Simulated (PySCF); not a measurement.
## Relativistic effects on the NMR shieldings of `[NH2][Nb]([NH2])([NH2])=[Se]`, H$_{6}$N$_{3}$NbSe

Geometry:
```json
{"atom": "Nb1", "x (Å)": "0.062", "y (Å)": "0.043", "z (Å)": "0.434"}
{"atom": "Se2", "x (Å)": "0.346", "y (Å)": "0.303", "z (Å)": "2.698"}
{"atom": "N3", "x (Å)": "1.800", "y (Å)": "-0.062", "z (Å)": "-0.474"}
{"atom": "H4", "x (Å)": "1.993", "y (Å)": "0.345", "z (Å)": "-1.387"}
{"atom": "H5", "x (Å)": "2.672", "y (Å)": "-0.331", "z (Å)": "-0.025"}
{"atom": "N6", "x (Å)": "-0.935", "y (Å)": "1.559", "z (Å)": "-0.317"}
{"atom": "H7", "x (Å)": "-0.994", "y (Å)": "2.477", "z (Å)": "0.117"}
{"atom": "H8", "x (Å)": "-1.634", "y (Å)": "1.482", "z (Å)": "-1.053"}
{"atom": "N9", "x (Å)": "-0.937", "y (Å)": "-1.603", "z (Å)": "0.051"}
{"atom": "H10", "x (Å)": "-0.742", "y (Å)": "-2.220", "z (Å)": "-0.734"}
{"atom": "H11", "x (Å)": "-1.534", "y (Å)": "-2.080", "z (Å)": "0.722"}
```

Level of theory for the GIAO shieldings: PBE0/pcSseg-1 (x2c-TZVPall-2c with s functions decontracted on Nb, x2c-TZVPall-2c with s functions decontracted on Se), isolated molecule, Gaussian nuclear model, PBE0-D3(BJ)/def2-SVP geometry (PySCF 2.14 with density-fitted X2C routines).

Equivalent atoms are averaged.

Isotropic shieldings, SFX2C-1e:
| atoms | σ (ppm) |
| --- | --- |
| Nb1 | -1040 |
| Se2 | -594 |
| N3/N6/N9 | 95.6 |
| H4/H5/H7/H8/H10/H11 | 25.33 |

Task: What does spin–orbit coupling add to each value?

Result: 
```
              atoms  place against the nearest atom past Zn  spin change  σ, full (ppm)
                Nb1                                  itself         +290           -749
                Se2                                  itself         +371           -223
           N3/N6/N9                                  bonded         -9.2           86.4
H4/H5/H7/H8/H10/H11                            2 bonds away        +0.53          25.87
```

Spin change: spin–orbit X2C less spin-free X2C; at a heavy nucleus it also holds the spin-dependent field terms, which shield all compounds of the element alike (a few ppm at F already). At H4/H5/H7/H8/H10/H11 (2 bonds away): shielded by 0.53 ppm, so its chemical shift falls against a spin-free estimate.

Task: How much does spin–orbit coupling lower the total energy, and what happens to the HOMO–LUMO gap?

Result: With screened-nuclear spin–orbit coupling the energy falls by 7.8 eV, nearly all of it in the cores of the heavy atoms; the gap goes from 5.20 to 5.09 eV.

Run times: of two timed runs behind this (inputs of 11 atoms), the shorter took 98 s of wall time and the longer 6.9 min, on one thread of Arm Neoverse V1. The hosts were shared with other jobs.
